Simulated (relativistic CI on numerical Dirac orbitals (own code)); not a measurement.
Calculated levels, Bh32+

Calculated at this level of theory: Dirac-Coulomb-Breit CI, separate exchange-only KLI orbitals for each configuration, QED by a radiative potential, unscaled Slater integrals (own radial code, finite nucleus).

Configuration list (outside the closed core [Kr] 4d10): 4f14 5s2 5p6 5d7, 4f14 5s2 5p6 5d6 5f, 4f14 5s2 5p5 5d8, 4f14 5s2 5p6 5d6 6s, 4f14 5s2 5p6 5d6 5g, 4f14 5s2 5p5 5d7 5f, 4f14 5s 5p6 5d8, 4f14 5s2 5p6 5d5 5f 6s, 4f14 5s2 5p6 5d6 6p, 4f14 5s2 5p5 5d7 5g, 4f14 5s 5p6 5d7 5f, 4f14 5s2 5p6 5d5 6s 6p, 4f14 5s2 5p6 5d6 6d, 4f14 5s2 5p5 5d7 6s, 4f14 5s2 5p6 5d6 7s, 4f14 5s 5p6 5d7 6s, 4f13 5s2 5p6 5d8, 4f14 5s2 5p6 5d5 6s2, 4f14 5s2 5p6 5d4 5f 6s2, 4f14 5s2 5p6 5d4 5g 6s2, 4f14 5s2 5p5 5d5 5f 6s2, 4f14 5p6 5d9, 4f14 5p5 5d10, 4f14 5p5 5d9 5f. Double excitations out of closed p, d and f shells are left out; levels of such configurations are missing from the list, as are those of other unlisted configurations, and high levels can miss mixing partners. These lack a partner that the ground configuration has and come out too high: 4f14 5s2 5p5 5d7 5g, 4f14 5s2 5p5 5d7 6s, 4f13 5s2 5p6 5d8.

The lowest level is 4f14 5s2 5p6 5d7 4F_9/2, with 55 % of that term; Hund's rules for 4f14 5s2 5p6 5d7 give 4F with J = 9/2, in agreement.

```
No.        Configuration  Term     J  E (cm⁻¹)   %          Next component (%)          jj configuration (%)
  1     4f14 5s2 5p6 5d7    4F   9/2         0  55                       37 2G                  5d5/2^3 (99)
  2     4f14 5s2 5p6 5d7    2P   3/2     31216  49                       28 2D                  5d5/2^3 (99)
  3     4f14 5s2 5p6 5d7    2D   5/2     53367  50                       23 4P                  5d5/2^3 (98)
  4     4f14 5s2 5p6 5d7    4F   7/2    220128  83                       15 2G          5d3/2^3 5d5/2^4 (99)
  5     4f14 5s2 5p6 5d7    4F   9/2    237456  38                       37 2H          5d3/2^3 5d5/2^4 (98)
  6     4f14 5s2 5p6 5d7    4P   3/2    244902  37                       31 2D          5d3/2^3 5d5/2^4 (99)
  7     4f14 5s2 5p6 5d7    4P   5/2    248482  57                       20 4F          5d3/2^3 5d5/2^4 (98)
  8     4f14 5s2 5p6 5d7    4P   1/2    253495  50                       49 2P          5d3/2^3 5d5/2^4 (99)
  9     4f14 5s2 5p6 5d7    2H  11/2    258325  99    1 4f14 5s2 5p5 5d7 5f 2H          5d3/2^3 5d5/2^4 (99)
 10     4f14 5s2 5p6 5d7    2F   7/2    275362  58                       39 2G          5d3/2^3 5d5/2^4 (98)
 11     4f14 5s2 5p6 5d7    2F   5/2    283538  58                       34 2D          5d3/2^3 5d5/2^4 (98)
 12     4f14 5s2 5p6 5d7    2D   3/2    333979  88                        6 2P          5d3/2^3 5d5/2^4 (98)
 13     4f14 5s2 5p6 5d7    4F   5/2    460089  65                       30 2D          5d3/2^2 5d5/2^5 (99)
 14     4f14 5s2 5p6 5d7    4P   3/2    468715  37                       35 4F          5d3/2^2 5d5/2^5 (99)
 15     4f14 5s2 5p6 5d7    2H   9/2    482803  56                       37 2G          5d3/2^2 5d5/2^5 (99)
 16     4f14 5s2 5p6 5d7    2P   1/2    483732  50                       49 4P          5d3/2^2 5d5/2^5 (99)
 17     4f14 5s2 5p6 5d7    2G   7/2    488998  45                       40 2F          5d3/2^2 5d5/2^5 (98)
 18     4f14 5s2 5p6 5d7    2D   5/2    550807  67                       21 2F          5d3/2^2 5d5/2^5 (98)
 19     4f14 5s2 5p6 5d7    2D   3/2    719291  52                       26 4F            5d3/2 5d5/2^6 (99)
 20          5p5 5d8(3F)   4G°  11/2   1439081  85                      10 2H°          5p3/2^3 5d5/2^4 (93)
 21          5p5 5d8(3F)   4F°   9/2   1445663  35                      21 2G°          5p3/2^3 5d5/2^4 (59)
 22          5p5 5d8(1D)   2D°   5/2   1449508  49                      16 2F°          5p3/2^3 5d5/2^4 (86)
 23          5p5 5d8(1D)   2P°   1/2   1460094  35                      20 2S°          5p3/2^3 5d5/2^4 (67)
 24          5p5 5d8(3P)   4D°   7/2   1463080  16  13 4f14 5s2 5p6 5d6 5f 4D°            5d5/2^2 5f5/2 (62)
 25          5p5 5d8(1D)   2F°   7/2   1466234  47                      34 4D°          5p3/2^3 5d5/2^4 (87)
 26           5d6(1G) 5f   2H°   9/2   1475709  18                      17 4G°            5d5/2^2 5f5/2 (68)
 27           5d6(3F) 5f   4H°  11/2   1480214  22                      19 4G°            5d5/2^2 5f5/2 (89)
 28          5p5 5d8(1D)   2P°   3/2   1482173  14  13 4f14 5s2 5p6 5d6 5f 4D°            5d5/2^2 5f5/2 (57)
 29           5d6(3F) 5f   4D°   5/2   1488706  19                      17 4F°            5d5/2^2 5f5/2 (84)
 30           5d6(3P) 5f   4D°   3/2   1495055  23                      15 4P°            5d5/2^2 5f5/2 (94)
 31           5d6(3P) 5f   4D°   1/2   1498852  50                      27 2P°            5d5/2^2 5f5/2 (78)
 32           5d6(3P) 5f   4F°   5/2   1500577  20                      18 2F°            5d5/2^2 5f5/2 (92)
 33           5d6(3F) 5f   4H°  13/2   1503319  23                      18 2I°            5d5/2^2 5f5/2 (82)
 34           5d6(3P) 5f   2G°   9/2   1516804  21                      20 2H°            5d5/2^2 5f5/2 (93)
 35           5d6(1D) 5f   2G°   7/2   1520645  22                      16 2F°            5d5/2^2 5f5/2 (70)
 36           5d6(3P) 5f   4F°   7/2   1527627  18                      13 4D°            5d5/2^2 5f5/2 (44)
 37           5d6(3P) 5f   2D°   3/2   1534475  20                      17 4F°            5d5/2^2 5f7/2 (38)
 38           5d6(3F) 5f   4H°  13/2   1544230  34                      25 2I°            5d5/2^2 5f7/2 (81)
 39          5p5 5d8(3F)   2D°   5/2   1549960  34                      10 2F°          5p3/2^3 5d5/2^4 (63)
 40           5d6(3F) 5f   4I°  15/2   1551786  42                      29 6H°            5d5/2^2 5f7/2 (98)
 41          5p5 5d8(1S)   2P°   3/2   1556277  45                      14 4D°          5p3/2^3 5d5/2^4 (81)
 42  4f14 5s2 5p6 5d6 5f   4F°   7/2   1563124  20                      18 4D°            5d5/2^2 5f7/2 (58)
 43           5d6(1S) 5f   2F°   5/2   1565957  31                      23 4G°            5d5/2^2 5f5/2 (75)
 44           5d6(3P) 5f   4G°  11/2   1573676  38                      20 2H°            5d5/2^2 5f7/2 (94)
 45           5d6(3P) 5f   4F°   9/2   1577745  33                      24 2G°            5d5/2^2 5f7/2 (94)
 46           5d6(3F) 5f   4F°   9/2   1588005  18                      18 2G°            5d5/2^2 5f7/2 (61)
 47           5d6(3P) 5f   4D°   3/2   1604887  29                      18 2D°            5d5/2^2 5f7/2 (49)
 48           5d6(3F) 5f   4G°  11/2   1606326  16                      16 2H°            5d5/2^2 5f7/2 (59)
 49           5d6(3F) 5f   4P°   1/2   1611534  28                      24 4D°            5d5/2^2 5f7/2 (56)
 50           5d6(3F) 5f   2F°   5/2   1621749  20                      17 4F°            5d5/2^2 5f7/2 (57)
 51           5d6(1G) 5f   2D°   3/2   1635616  20                      14 4P°            5d5/2^2 5f7/2 (67)
 52           5d6(1S) 5f   2F°   7/2   1641074  29                      21 4D°            5d5/2^2 5f7/2 (90)
 53           5d6(1G) 5f   2F°   5/2   1646465  22                      17 4G°            5d5/2^2 5f7/2 (61)
 54           5d6(3P) 5f   4F°   7/2   1651239  20                      16 2G°            5d5/2^2 5f7/2 (59)
 55          5p5 5d8(3F)   4F°   7/2   1664600  22  14 4f14 5s2 5p6 5d6 5f 6G°    5d3/2^3 5d5/2^3 5f5/2 (46)
 56          5p5 5d8(3F)   4D°   5/2   1667571  22  13 4f14 5s2 5p6 5d6 5f 4D°    5d3/2^3 5d5/2^3 5f5/2 (48)
 57          5p5 5d8(3F)   4G°   9/2   1667880  42                      22 2G°  5p3/2^3 5d3/2^3 5d5/2^5 (76)
 58          5p5 5d8(3F)   4D°   3/2   1676324  22                      18 2D°  5p3/2^3 5d3/2^3 5d5/2^5 (46)
 59  4f14 5s2 5p6 5d6 5f   4G°   7/2   1678459  16                      14 6G°    5d3/2^3 5d5/2^3 5f5/2 (45)
 60          5p5 5d8(3P)   2S°   1/2   1678776  22                      16 4D°  5p3/2^3 5d3/2^3 5d5/2^5 (66)
 61     4f14 5s2 5p5 5d8   2D°   3/2   1682749  12  11 4f14 5s2 5p6 5d6 5f 6D°    5d3/2^3 5d5/2^3 5f5/2 (56)
 62           5d6(5D) 5f   6G°   9/2   1683116  20                      19 4I°    5d3/2^3 5d5/2^3 5f5/2 (80)
 63           5d6(5D) 5f   6D°   1/2   1687430  45                      19 4P°    5d3/2^3 5d5/2^3 5f5/2 (82)
 64           5d6(3G) 5f   4H°   7/2   1691720  18                      12 4F°    5d3/2^3 5d5/2^3 5f5/2 (75)
 65           5d6(3H) 5f   4I°  11/2   1692894  33                      19 4H°    5d3/2^3 5d5/2^3 5f5/2 (91)
 66          5p5 5d8(3P)   4P°   5/2   1694072  23                      14 2F°  5p3/2^3 5d3/2^3 5d5/2^5 (55)
 67           5d6(5D) 5f   4F°   9/2   1698186  22                      16 2G°    5d3/2^3 5d5/2^3 5f5/2 (90)
 68           5d6(5D) 5f   6G°   3/2   1701106  14                      14 4D°    5d3/2^3 5d5/2^3 5f5/2 (62)
 69          5p5 5d8(3P)   4D°   5/2   1702373  19                      16 2F°  5p3/2^3 5d3/2^3 5d5/2^5 (45)
 70          5p5 5d8(1G)   2G°   7/2   1703168  20                      15 2F°  5p3/2^3 5d3/2^3 5d5/2^5 (47)
```

Energies count from the lowest computed level; ° marks odd parity. Percentages are summed over parent terms; the parents shown are those of the largest component, closed shells are left out there. Filled j subshells are mostly left out of the jj labels.

The mean weight of the leading LS term, summed over parents, in these 70 levels is 35 %, and that of the leading jj configuration (from the same eigenvectors) 78 %, so jj coupling describes them better and the LS labels are nominal.

At this charge energies of transitions that change n are usually good to better than 1 %, and those within a shell (Δn = 0) to a few per cent. Terms inside the open d or f shell come out 10 to 20 % too wide with unscaled integrals.

LS names give the leading component of a level, which can be under half, so a name can repeat, a term be missing and a line seem to break the LS rules.

Timing: the calculation behind this took 21 s (wall time) on one thread of Arm Neoverse N1. The host was shared with other jobs.
